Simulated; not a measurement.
Gas-phase electronic energies from the program, PBE0-D4/def2-TZVP geometries. CBS: MP2 limit from def2 TZ/QZ plus the TZ coupled-cluster correction, frozen cores. Functionals use def2-TZVPP. B3LYP here is the variant with VWN-RPA as its local correlation; programs differ in this. One conformer a species, not always the lowest. Close contacts that the SMILES don't draw, and that count in the energies: H···Al 2.02 Å in `B[NH][Al]([F])[SH]`.

Reaction (cleavage of the B–Si bond): `B[SiH]1CC1=C` + `[NH2][Al]([F])[SH]` → `B[NH][Al]([F])[SH]` + `C=C1C[SiH2]1`

CCSD(T)/CBS gives -126.9 kJ/mol.

Question: Another level gave -119.8 kJ/mol. Which?
A. ωB97M-V/def2-TZVPP
B. ωB97X-V/def2-TZVPP
C. B3LYP/def2-TZVPP
D. B2PLYP/def2-TZVPP

Answer: C. B3LYP -119.8, ωB97X-V -128.4, B2PLYP -124.3, ωB97M-V -133.1 kJ/mol.

Largest T1 diagnostic among the species: 0.016.

From PBE to PBE0 (25 % exact exchange), in def2-TZVPP and without D4, ΔE moves by −6.8 kJ/mol.

CCSD(T)/CBS has its own doubt, a few kJ/mol and more with outer-core shells, so smaller differences from it don't rank the levels.

Wall times of runs on species here (7 to 12 atoms): PBE0-D4/def2-TZVPP single point (4 runs), 2.4 to 3.9 s each; PBE0-D4/def2-TZVP vibrational analysis (3 runs), 86 s to 2.2 min each. They ran on 2 to 4 threads of Arm Neoverse V2 or Intel Xeon Platinum 8488C (where recorded). Some hosts were shared, and the program was a development build.
